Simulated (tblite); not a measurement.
Record of a relaxation.

C7H8F (doublet state).
Atom-mapped SMILES: `[CH3:1][C:2]1[CH:3]=[CH:4][CH2:5][C:6]([F:7])=[CH:8]1` (hydrogens: H9, H10, H11 on C1; H12 on C3; H13 on C4; H14, H15 on C5; H16 on C8)
Bond orders are those of one Lewis drawing.

Computed with GFN2-xTB (tblite), gas phase: L-BFGS steps from a force-field or distance-geometry start until the largest atomic force falls under 0.01 eV/Å. 8 of its 64 geometries are shown.

Step 0: E = -644.0053 eV, largest atomic force 3.144 eV/Å
```
atom  x, y, z in Å  |  force x, y, z in eV/Å
C1      1.854   -0.151   -0.673    0.384   0.344   0.025
C2      1.117   -0.345    0.626   -2.695   0.982  -1.288
C3      0.057   -1.359    0.410   -0.343  -0.733   0.218
C4     -1.146   -1.047   -0.099    0.860  -1.550   0.489
C5     -1.475    0.341   -0.445   -1.589   0.837   0.422
C6     -0.821    1.201    0.571    2.045   0.359   1.063
F7     -1.459    2.343    1.000    0.164  -0.710  -0.415
C8      0.397    0.897    1.092   -0.263  -0.044  -0.379
H9      2.420   -1.059   -0.932   -0.016   0.577   0.047
H10     1.141    0.068   -1.517    0.428  -0.372   0.755
H11     2.456    0.757   -0.579    0.396  -0.426  -0.173
H12     0.256   -2.399    0.665    0.130   0.206  -0.115
H13    -1.897   -1.839   -0.225    0.374   0.521  -0.097
H14    -2.573    0.472   -0.271    0.512   0.092  -0.628
H15    -1.203    0.608   -1.483   -0.222  -0.030   0.387
H16     0.868    1.521    1.849   -0.164  -0.052  -0.313
```

Step 9: E = -644.6027 eV, largest atomic force 0.459 eV/Å
```
atom  x, y, z in Å  |  force x, y, z in eV/Å
C1      1.921   -0.128   -0.650    0.043  -0.183   0.199
C2      0.959   -0.296    0.500   -0.081   0.100  -0.441
C3      0.015   -1.411    0.367   -0.095   0.290  -0.022
C4     -1.232   -1.128   -0.032    0.001   0.431  -0.158
C5     -1.566    0.327   -0.333    0.138  -0.027   0.010
C6     -0.843    1.231    0.630   -0.140  -0.256  -0.052
F7     -1.511    2.354    1.000    0.114  -0.206   0.066
C8      0.392    0.936    1.036   -0.115  -0.098  -0.018
H9      2.500   -1.024   -0.854   -0.028  -0.118   0.076
H10     1.276    0.053   -1.530    0.402   0.042   0.127
H11     2.613    0.709   -0.541   -0.236  -0.064   0.152
H12     0.373   -2.407    0.604   -0.123   0.111  -0.298
H13    -2.001   -1.863   -0.266    0.293   0.163   0.306
H14    -2.632    0.539   -0.322   -0.156  -0.134   0.202
H15    -1.232    0.583   -1.355   -0.001  -0.159   0.120
H16     0.960    1.535    1.734   -0.016   0.107  -0.269
```

Step 18: E = -645.2635 eV, largest atomic force 1.263 eV/Å
```
atom  x, y, z in Å  |  force x, y, z in eV/Å
C1      2.253   -0.204   -0.488   -0.599  -0.142  -0.141
C2      0.807   -0.157   -0.006    0.894   0.182  -0.019
C3     -0.062   -1.276   -0.037   -0.575  -0.108  -0.067
C4     -1.419   -1.093    0.083    1.211  -0.331  -0.139
C5     -1.857    0.316   -0.109    0.036  -0.173  -0.198
C6     -1.009    1.231    0.699    0.518  -0.066   0.033
F7     -1.621    2.233    1.379    0.428  -0.215  -0.225
C8      0.346    1.044    0.589   -0.831   0.510   0.215
H9      2.656   -1.228   -0.371   -0.042   0.625   0.052
H10     2.235    0.000   -1.603    0.260   0.043   1.227
H11     2.862    0.551    0.075   -0.468  -0.801  -0.805
H12     0.325   -2.285   -0.165    0.124   0.327   0.179
H13    -2.108   -1.918    0.185    0.015   0.194  -0.082
H14    -2.921    0.441   -0.066   -0.451   0.268   0.414
H15    -1.525    0.543   -1.133   -0.392   0.121  -0.383
H16     1.029    1.811    0.958   -0.129  -0.433  -0.061
```

Step 27: E = -645.6047 eV, largest atomic force 0.420 eV/Å
```
atom  x, y, z in Å  |  force x, y, z in eV/Å
C1      2.288   -0.249   -0.424   -0.078  -0.002  -0.024
C2      0.843   -0.135   -0.084   -0.048   0.207   0.059
C3     -0.044   -1.236   -0.135    0.161   0.121  -0.020
C4     -1.385   -1.063   -0.021    0.347  -0.017  -0.002
C5     -1.938    0.324   -0.137   -0.057  -0.108   0.047
C6     -1.005    1.223    0.587    0.143  -0.054  -0.100
F7     -1.523    2.171    1.390   -0.151   0.282  -0.089
C8      0.332    1.057    0.474    0.063   0.132   0.113
H9      2.643   -1.260   -0.245    0.101  -0.017  -0.052
H10     2.420   -0.010   -1.481    0.043  -0.121  -0.107
H11     2.899    0.464    0.125   -0.061  -0.042   0.138
H12     0.411   -2.215   -0.190   -0.177  -0.086   0.027
H13    -2.038   -1.877    0.213   -0.241  -0.226  -0.260
H14    -2.960    0.423    0.211   -0.140  -0.065   0.213
H15    -1.940    0.602   -1.208   -0.025   0.015   0.081
H16     0.990    1.790    0.913    0.119  -0.020  -0.023
```

Step 36: E = -645.7732 eV, largest atomic force 0.399 eV/Å
```
atom  x, y, z in Å  |  force x, y, z in eV/Å
C1      2.332   -0.277   -0.387   -0.194  -0.020   0.155
C2      0.877   -0.118   -0.071   -0.073   0.083   0.158
C3     -0.027   -1.203   -0.153    0.172   0.035  -0.090
C4     -1.369   -1.042   -0.089    0.275  -0.163  -0.167
C5     -1.990    0.314   -0.047    0.256  -0.279   0.127
C6     -0.993    1.264    0.528   -0.014  -0.073  -0.147
F7     -1.541    2.329    1.160    0.181   0.108  -0.034
C8      0.351    1.091    0.449   -0.077  -0.005   0.038
H9      2.668   -1.291   -0.194   -0.030  -0.112   0.073
H10     2.540   -0.078   -1.442   -0.139   0.102   0.052
H11     2.921    0.409    0.212    0.109   0.099   0.002
H12     0.382   -2.201   -0.212    0.039  -0.035  -0.162
H13    -1.997   -1.914   -0.126   -0.249   0.012   0.019
H14    -2.896    0.288    0.557   -0.137   0.160   0.068
H15    -2.289    0.606   -1.070    0.008   0.108   0.117
H16     1.022    1.831    0.874   -0.126  -0.020  -0.209
```

Step 45: E = -645.9067 eV, largest atomic force 0.248 eV/Å
```
atom  x, y, z in Å  |  force x, y, z in eV/Å
C1      2.364   -0.308   -0.251   -0.131  -0.019  -0.016
C2      0.895   -0.130   -0.040   -0.093   0.024   0.072
C3     -0.010   -1.192   -0.265    0.002   0.018  -0.038
C4     -1.356   -1.041   -0.197    0.062  -0.039   0.055
C5     -2.022    0.259    0.119    0.232  -0.085  -0.016
C6     -0.989    1.269    0.475   -0.013   0.055  -0.059
F7     -1.476    2.466    0.887   -0.038   0.020   0.013
C8      0.351    1.105    0.365   -0.089   0.079  -0.066
H9      2.653   -1.335   -0.044    0.045  -0.061   0.032
H10     2.615   -0.103   -1.294    0.021   0.030  -0.004
H11     2.953    0.360    0.372   -0.079   0.023   0.011
H12     0.395   -2.169   -0.505   -0.016   0.106  -0.015
H13    -2.006   -1.880   -0.389   -0.040  -0.038   0.006
H14    -2.764    0.146    0.926    0.107   0.018  -0.042
H15    -2.593    0.606   -0.759   -0.035   0.026   0.047
H16     0.981    1.957    0.587    0.065  -0.156   0.020
```

Step 54: E = -645.9250 eV, largest atomic force 0.106 eV/Å
```
atom  x, y, z in Å  |  force x, y, z in eV/Å
C1      2.353   -0.319   -0.215    0.004   0.025  -0.021
C2      0.883   -0.132   -0.048    0.002   0.009  -0.025
C3     -0.011   -1.189   -0.305   -0.043   0.026  -0.053
C4     -1.356   -1.041   -0.224   -0.021  -0.077  -0.008
C5     -2.010    0.250    0.145    0.097  -0.042  -0.010
C6     -0.987    1.291    0.430   -0.003   0.014   0.042
F7     -1.488    2.490    0.824    0.029  -0.031  -0.043
C8      0.350    1.118    0.325   -0.029   0.011   0.030
H9      2.642   -1.345    0.005    0.006   0.024   0.004
H10     2.637   -0.105   -1.248    0.037  -0.018  -0.016
H11     2.913    0.359    0.426   -0.007  -0.009   0.027
H12     0.404   -2.146   -0.592   -0.040   0.024   0.043
H13    -2.010   -1.877   -0.425   -0.008   0.056   0.004
H14    -2.670    0.114    1.016    0.007   0.018   0.026
H15    -2.673    0.596   -0.664   -0.012  -0.021  -0.013
H16     1.013    1.944    0.537   -0.019  -0.010   0.014
```

Step 63: E = -645.9279 eV, largest atomic force 0.007 eV/Å
```
atom  x, y, z in Å  |  force x, y, z in eV/Å
C1      2.355   -0.319   -0.204    0.002   0.002  -0.002
C2      0.882   -0.129   -0.064    0.000  -0.002   0.001
C3     -0.016   -1.183   -0.332   -0.002  -0.003   0.004
C4     -1.359   -1.040   -0.235   -0.002  -0.004  -0.003
C5     -2.006    0.244    0.162    0.003  -0.002   0.000
C6     -0.986    1.293    0.419   -0.001   0.002  -0.002
F7     -1.486    2.498    0.788    0.000   0.001  -0.002
C8      0.350    1.119    0.312    0.000   0.000  -0.001
H9      2.637   -1.344    0.027    0.005   0.004  -0.003
H10     2.670   -0.110   -1.230    0.002  -0.004  -0.002
H11     2.899    0.357    0.453   -0.004  -0.002   0.003
H12     0.395   -2.140   -0.623    0.002   0.000  -0.002
H13    -2.019   -1.868   -0.445    0.001   0.006   0.003
H14    -2.630    0.101    1.060   -0.006  -0.001   0.004
H15    -2.705    0.583   -0.619   -0.001   0.001  -0.001
H16     1.011    1.948    0.520    0.001   0.001   0.004
```

**Question.** Summarise the path.

**Answer.** The energy falls by 185.50 kJ/mol from step 0 to step 63; nine tenths of that is first reached at step 35. It rises by more than 0.2 meV at step 18. The largest force goes from 3.144 to 0.007 eV/Å. Among the bonds C2–C8 changes most, from 1.509 to 1.409 Å; the atoms move by 1.024 Å rms after alignment.

The cost below is that of the whole relaxation. Hardware: one thread of an Arm Neoverse V2, no GPU, shared host with 192 logical CPUs at a one-minute load of 54. Cost: 0.3 s.
